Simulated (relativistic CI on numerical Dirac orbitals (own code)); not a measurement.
Radial parameters of Bh39+

Method of calculation: Dirac-Coulomb-Breit CI, KLI orbitals optimised for each configuration, QED by a radiative potential, unscaled Slater integrals (own radial code, finite nucleus).

Slater integrals F^k, G^k are unscaled and averaged over j, outside the closed core [Kr] 4d10 4f14; ζ comes from projecting the Hamiltonian with its Breit term on Σ l·s of the shell.

- 5s2 5p5 5d: ζ(5p) = 1.0164e+06, F^2(5p,5d) = 191740, G^1(5p,5d) = 235910, G^3(5p,5d) = 151230, ζ(5d) = 103210 cm⁻¹; <r>(5p) = 0.5128, <r^2>(5p) = 0.2952, <r>(5d) = 0.5531, <r^2>(5d) = 0.3443 (bohr units).
- 5s2 5p5 5f: ζ(5p) = 1.0176e+06, F^2(5p,5f) = 183640, G^2(5p,5f) = 170460, G^4(5p,5f) = 119870, ζ(5f) = 19181 cm⁻¹; <r>(5p) = 0.5128, <r^2>(5p) = 0.2952, <r>(5f) = 0.5766, <r^2>(5f) = 0.3772 (bohr units).
- 5s 5p6 5d: G^2(5s,5d) = 173800, ζ(5d) = 103100 cm⁻¹; <r>(5s) = 0.4683, <r^2>(5s) = 0.2449, <r>(5d) = 0.553, <r^2>(5d) = 0.3442 (bohr units).

Averages of the first 10 configurations, taken without configuration mixing, which lowers the lowest level and can move excited configurations by several eV; other configurations of the list can lie among them:

```
Configuration  Parity  States  Average energy above the lowest level (eV)
      5s2 5p6    even       1                                         0.1
   5s2 5p5 5d     odd      60                                       234.4
   5s2 5p5 5f    even      84                                       445.5
    5s 5p6 5d    even      20                                       471.1
   5s2 5p5 5g     odd     108                                       633.5
    5s 5p6 5f     odd      28                                       682.8
   5s2 5p5 6s     odd      12                                       512.1
    5s 5p6 5g    even      36                                       870.8
      5p6 5d2    even      45                                       946.5
      5p5 5d3     odd     720                                      1178.8
```

The calculation behind this took 2.2 s (wall time) on one thread of Arm Neoverse N1. The host was shared, so the time is rough.
